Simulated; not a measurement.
Problem. These are the eigenvalues of the occupied orbitals of an atom or ion with whole-number occupations (eV). All-electron calculation, Dirac Kohn-Sham, HCTH/407, spin-unpolarised, spherical densities, finite nucleus; Fermi nuclear charge, rms radius of each element as measured or else 0.836 A^(1/3) + 0.57 fm. Program: a radial shooting solver on a logarithmic mesh with Libxc functionals.

| orbital | eigenvalue |
|---|---|
| 1s1/2 | -121890.2 |
| 2s1/2 | -23008.19 |
| 2p1/2 | -22237.22 |
| 2p3/2 | -17977.48 |
| 3s1/2 | -5888.431 |
| 3p1/2 | -5530.481 |
| 3p3/2 | -4542.953 |
| 3d3/2 | -3969.065 |
| 3d5/2 | -3770.704 |
| 4s1/2 | -1556.108 |
| 4p1/2 | -1392.353 |
| 4p3/2 | -1131.586 |
| 4d3/2 | -868.9663 |
| 4d5/2 | -821.2160 |
| 4f5/2 | -475.1402 |
| 4f7/2 | -462.4317 |
| 5s1/2 | -386.0713 |
| 5p1/2 | -321.0249 |
| 5p3/2 | -257.3026 |
| 5d3/2 | -161.1913 |
| 5d5/2 | -151.5987 |
| 6s1/2 | -94.3291 |
| 6p1/2 | -74.2221 |
| 6p3/2 | -62.2265 |
| 5f5/2 | -49.1016 |
| 7p1/2 | -27.7751 |

Which element is it, and in what charge state? The configuration may be excited. Open shells, if any, fill j = l - 1/2 first.

Solution. Z = 94, plutonium, charge +4: Pu4+ in [Hg] 5f4 6p5 7p1. The list shows which subshells hold electrons but not how many an open one holds; the 1s level, -4479.4 hartree, gives Z - s = 94.7 by -(Z - s)^2/2, which with screening and relativity narrows Z to a few neighbours, and the depths of the outer levels then fix element, charge and occupations together.

Time and hardware: the calculation behind this took 0.21 s on one thread (processor not recorded).
